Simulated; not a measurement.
Kinetic energies: the exact non-interacting value of the Kohn-Sham orbitals and orbital-free approximations, as 100 (|E| - |E exact|)/|E exact|, negative where the magnitude is too small. Species: Mo [Kr] 4d5 5s1; Rn3+ [Hg] 6p3; Eu2+ [Xe] 4f7; As4+ [Ar] 3d10 4s1. Method: non-relativistic Kohn-Sham, exchange-only LDA, spin-polarised, spherical densities, point nucleus; computed with a radial shooting solver on a logarithmic mesh with Libxc functionals. Every spin shell is full or empty, so the densities are truly spherical. Functionals are evaluated on that one density, not self-consistently.

| functional | Mo | Rn3+ | Eu2+ | As4+ |
|---|---|---|---|---|
| exact (hartree) | 3969.33 | 21850.3 | 10413.3 | 2225.89 |
| Thomas-Fermi | -5.58 | -4.50 | -5.02 | -6.11 |
| von Weizsacker | -56.00 | -65.47 | -61.53 | -52.17 |
| TF + vW | +38.42 | +30.04 | +33.45 | +41.72 |
| TF + vW/9 | -0.69 | -0.66 | -0.74 | -0.80 |
| TF + vW/5 | +3.22 | +2.41 | +2.68 | +3.45 |
| LC94 | +0.07 | +0.03 | -0.02 | -0.04 |
| APBEK | +0.13 | +0.06 | +0.02 | +0.04 |
| revAPBEK | +0.33 | +0.19 | +0.18 | +0.27 |
| Perdew 92 | -0.68 | -0.65 | -0.73 | -0.79 |
| Thakkar | -0.51 | -0.79 | -0.73 | -0.52 |
| LKT | +20.51 | +15.48 | +17.46 | +22.57 |
| PG1 | +16.16 | +12.06 | +13.64 | +17.86 |
| Ernzerhof | -0.38 | -0.46 | -0.50 | -0.43 |

Run times: 4 timed runs behind this took 0.17 to 0.32 s of wall time each, on one thread (processor not recorded).
